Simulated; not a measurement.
Values are calculated unless marked as measured or tabulated.
All-electron atom: Cm+ in [Rn] 5f7 7s2 (the NIST ground configuration).

Level of theory: Dirac Kohn-Sham, PBE, spin-unpolarised, spherical densities, point nucleus; open shells fill j = l - 1/2 first (a radial shooting solver on a logarithmic mesh with Libxc functionals).

Energy parts (hartree):
part                       energy
total                 -31366.3414
kinetic                39504.7882
electron-nucleus      -81937.3704
Hartree                11584.5989
exchange-correlation    -518.3582

Orbitals (lengths in bohr, moments of r in powers of bohr; r(90%) holds 90 % of the orbital's charge):
| orbital | occ. | eigenvalue (hartree) | r(90%) | small-component weight |
|---|---|---|---|---|
| 1s1/2 | 2 | -4727.790 | 0.0238 | 1.41e-01 |
| 2s1/2 | 2 | -897.7510 | 0.0839 | 3.36e-02 |
| 2p1/2 | 2 | -866.4656 | 0.0724 | 3.37e-02 |
| 2p3/2 | 4 | -692.1040 | 0.0868 | 2.79e-02 |
| 3s1/2 | 2 | -229.9724 | 0.204 | 1.16e-02 |
| 3p1/2 | 2 | -215.8238 | 0.196 | 1.15e-02 |
| 3p3/2 | 4 | -175.1930 | 0.223 | 9.84e-03 |
| 3d3/2 | 4 | -153.3203 | 0.199 | 9.74e-03 |
| 3d5/2 | 6 | -145.2927 | 0.206 | 9.33e-03 |
| 4s1/2 | 2 | -60.33355 | 0.427 | 4.28e-03 |
| 4p1/2 | 2 | -53.89283 | 0.429 | 4.17e-03 |
| 4p3/2 | 4 | -43.07234 | 0.482 | 3.52e-03 |
| 4d3/2 | 4 | -32.98457 | 0.486 | 3.30e-03 |
| 4d5/2 | 6 | -31.02682 | 0.502 | 3.15e-03 |
| 4f5/2 | 6 | -17.74531 | 0.501 | 2.81e-03 |
| 4f7/2 | 8 | -17.21677 | 0.509 | 2.75e-03 |
| 5s1/2 | 2 | -13.94449 | 0.865 | 1.43e-03 |
| 5p1/2 | 2 | -11.36836 | 0.903 | 1.33e-03 |
| 5p3/2 | 4 | -8.67676 | 1.02 | 1.10e-03 |
| 5d3/2 | 4 | -4.93078 | 1.15 | 8.92e-04 |
| 5d5/2 | 6 | -4.52963 | 1.19 | 8.40e-04 |
| 6s1/2 | 2 | -2.32642 | 1.91 | 3.52e-04 |
| 6p1/2 | 2 | -1.56537 | 2.16 | 2.82e-04 |
| 6p3/2 | 4 | -1.12668 | 2.53 | 2.07e-04 |
| 5f5/2 | 6 | -0.54519 | 1.94 | 4.20e-04 |
| 5f7/2 | 1 | -0.49407 | 2.01 | 3.99e-04 |
| 7s1/2 | 2 | -0.38543 | 5.01 | 5.09e-05 |

The highest occupied level is 7s1/2 at -10.488 eV. The density falls to 0.001 e/bohr^3 at r = 4.81 bohr.

The calculation behind this needed 0.42 s of wall time on one thread (processor not recorded).
